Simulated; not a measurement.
An input meant for GaEt2Br (C₄H₁₀BrGa) (charge 0, singlet; scaled by 1.05).

```yaml
crystal:
  periodic: [false, false, false]
  atoms:
    - {symbol: Ga, position_ang: [-0.087353, -0.158489, 0.008709]}
    - {symbol: C, position_ang: [1.964919, -0.296616, 0.213630]}
    - {symbol: C, position_ang: [2.534886, -1.723817, 0.675447]}
    - {symbol: H, position_ang: [2.287069, 0.545240, 0.946599]}
    - {symbol: H, position_ang: [2.409132, 0.016580, -0.814176]}
    - {symbol: H, position_ang: [3.691112, -1.717982, 0.744638]}
    - {symbol: H, position_ang: [2.125657, -2.032572, 1.712603]}
    - {symbol: H, position_ang: [2.231875, -2.562605, -0.061044]}
    - {symbol: C, position_ang: [-1.289066, 1.484344, -0.354983]}
    - {symbol: C, position_ang: [-2.844986, 1.182180, -0.599009]}
    - {symbol: H, position_ang: [-0.821021, 2.046596, -1.257423]}
    - {symbol: H, position_ang: [-1.139284, 2.197520, 0.550627]}
    - {symbol: H, position_ang: [-3.445351, 2.156893, -0.776386]}
    - {symbol: H, position_ang: [-3.008817, 0.500439, -1.518901]}
    - {symbol: H, position_ang: [-3.320222, 0.637152, 0.303363]}
    - {symbol: Br, position_ang: [-1.288551, -2.274882, 0.226304]}
basis:
  gaussian: {orbitals: def2-SVPD}
magnetization: {spin_polarized: true, initial_magnetization: 3}
hamiltonian: {xc: {name: HSE06}, dispersion: d3bjatm}
scf: {lower_state_search: full}
output: {forces: true}
```

```sh
$ dft run in.yaml --threads 2 --pin off --events-out ev --progress --plain --max-ram 32768MiB --backend cpu
```

Shortened log:

```
Error: a molecule whose nuclei and cores have a total charge of 100 cannot have a net charge of 0 together with 3 unpaired electrons
```

In this input the number of unpaired electrons doesn't fit the electron count. The program refused the input.

Run time: the run behind this (16 atoms in its input) lasted 0.05 s of wall time on 2 threads of AMD EPYC 7R13. The host was shared, and the program was a development build.
